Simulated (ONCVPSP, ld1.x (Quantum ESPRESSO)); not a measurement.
**Pseudopotentials across the periodic table**

Generated with ld1.x 7.5 (TM, RRKJ, ultrasoft, PAW), atompaw 4.2 or ONCVPSP 4.0.1. The cutoff is in Ry: for ld1.x and atompaw files where the sum of valence levels is converged to 10 mRy in a Bessel basis, for ONCV files where the hardest occupied wave has 1 mHa per electron of residual kinetic energy. The error is the largest all-electron minus pseudo excitation energy over each file’s own four to seven test configurations (ionisations up to +4, promotions, holes and added fractions of an electron), all of which were solved. The labels leave out finer settings (local radius, basis sizes, second energies), which also bear on the numbers. Spin-polarised tests are not counted. The rows are a selection from randomly drawn settings: files with unsolved tests, undetermined cutoffs or missed reference levels are left out.

A true bound ghost makes a file unfit for plane-wave use even where its test errors are small: the radial tests pick states by their node count and pass the ghost by.

```tsv
element	potential	cutoff (Ry)	largest error (meV)	bound ghosts
C	ONCV, PBE, scalar-relativistic, rc 0.90/2.40 (sp), local s, core correction no, reference 2s2 2p2, qcut 7.5/7.2, projectors 0/3	40	+835	none
C	ONCV, PBE, scalar-relativistic, rc 1.25/2.55/2.20 (spd), local smoothed, core correction yes, reference 2s2 2p2, qcut 5.6/6.8/3.8, projectors 2/2/2	34	+1012	none
Al	RRKJ, PBEsol, scalar-relativistic, rc 2.30/2.50/2.55 (spd), local p, core correction no, reference 3s2 3p1	10	+21	none
Al	ONCV, LDA (Perdew-Wang 92), scalar-relativistic, rc 2.10/2.05 (sp), local smoothed, core correction yes, reference 3s2 3p0.5, qcut 2.5/3.9, projectors 2/2	35	-26	none
Ga	ONCV, PBE, scalar-relativistic, rc 0.95/0.80/0.75 (spd), local d, core correction yes, reference 3s2 3p6 3d10 4s2, qcut 16.4/19.9/16.5, projectors 2/2/0	389	-2.7	s
Sr	ONCV, PBEsol, scalar-relativistic, rc 1.85/1.50/1.90 (spd), local smoothed, core correction no, reference 4s2 4p6 5s2, qcut 8/6.1/5.4, projectors 2/2/2	36	-12	none
W	ONCV, PBEsol, scalar-relativistic, rc 1.50/1.90/1.50 (spd), local d, core correction yes, reference 5s2 5p6 5d4 6s1, qcut 8.1/7.7/5.6, projectors 2/2/0	50	-7.5	none
Ra	ONCV, PBE, scalar-relativistic, rc 2.56/3.14/2.56 (spd), local d, core correction yes, reference 6s2 6p6 7s2, qcut 3.9/3.7/3.9, projectors 3/1/0	16	+47	none
```

(1) Fill in the row for Te: ONCV, PBE, scalar-relativistic, rc 1.10/1.35/1.35 (spd), local smoothed, core correction no, reference 4s2 4p6 4d10 5s1.5 5p4.5, qcut 10.9/11.4/12.4, projectors 3/2/2.

Answers

(1) cutoff 100 Ry, largest error -24 meV, bound ghosts: none.

Timing: 9 timed runs behind this needed 1.6 to 7.3 s of wall time each (median 5.3 s), on one thread (processor not recorded).
